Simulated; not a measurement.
Input:

Input:
```yaml
crystal:
  periodic: [false, false, false]
  atoms:
    - {symbol: Al, position_ang: [-0.82832125, -0.71720851, -0.81811482]}
    - {symbol: Br, position_ang: [0.01754099, 1.64283823, -1.03351702]}
    - {symbol: Br, position_ang: [0.29012119, -1.37644650, 1.33738824]}
basis:
  gaussian:
    orbitals: STO-3G
hamiltonian:
  xc: {name: PBE0}
total_charge: -1
```

Q: Predict the final energy.

A: -5330.95615 Eh (PBE0/STO-3G). The basis has 45 functions.
